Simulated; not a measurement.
Computed with an electronic-structure code on PBE0-D4/def2-TZVP structures; ΔE is electronic, products minus reactants. CCSD(T)/CBS is the MP2 limit (def2-TZVPP, def2-QZVPP) plus CCSD(T) − MP2 in def2-TZVPP, frozen cores. This one scheme is used for every species. DFT in def2-TZVPP. B3LYP here is the variant with VWN-RPA as its local correlation; programs differ in this. def2 core potentials past Kr. For Te outer-core shells are correlated without core-valence functions, which leaves a few kJ/mol of doubt a bond. Each species was taken in one conformer, which may not be the lowest.

Consider the formal exchange of groups at a Te–B bond: `OB[TeH]` + `N=CS` → `N=C(S)[TeH]` + `BO`.

**Question.** Is it downhill or uphill in electronic energy at CCSD(T)/CBS, and by how much? (An estimate is asked.)

**Answer.** The program gave: Uphill: ΔE = +18.9 kcal/mol.

**Question.** What do these levels give: B3LYP-D4, PBE, PBE0, B3LYP, SCS-MP2/def2-TZVPP, HF/CBS(def2)? (An estimate is asked.)

**Answer.** The calculation gave: B3LYP-D4 18.1, PBE 20.3, PBE0 21.5, B3LYP 19.9, SCS-MP2/def2-TZVPP 18.5, HF/CBS(def2) 21.7 kcal/mol.

Largest T1 diagnostic among the species: 0.014.

From PBE to PBE0 (25 % exact exchange), in def2-TZVPP and without D4, ΔE moves by +1.1 kcal/mol. The D4 term adds −1.8 kcal/mol with B3LYP and −0.9 kcal/mol with PBE0; it sums over pairs of atoms, weighted by their polarisabilities, and B3LYP, whose exchange is more repulsive, gets the larger term. In def2-TZVPP, CCSD(T) changes the Hartree–Fock value by −2.5 kcal/mol (the triples alone add −0.7 kcal/mol) and MP2 changes it by −3.4 kcal/mol.

Wall-clock times of runs on species here (5 to 7 atoms): PBE0-D4/def2-TZVPP single point (4 runs), 0.65 to 6.5 s each; PBE0-D4/def2-TZVP vibrational analysis (3 runs), 13 s to 1.9 min each. They ran on 2 threads of various AMD EPYC, Arm Neoverse and Intel Xeon processors (where recorded). Some hosts were shared, and the program was a development build.
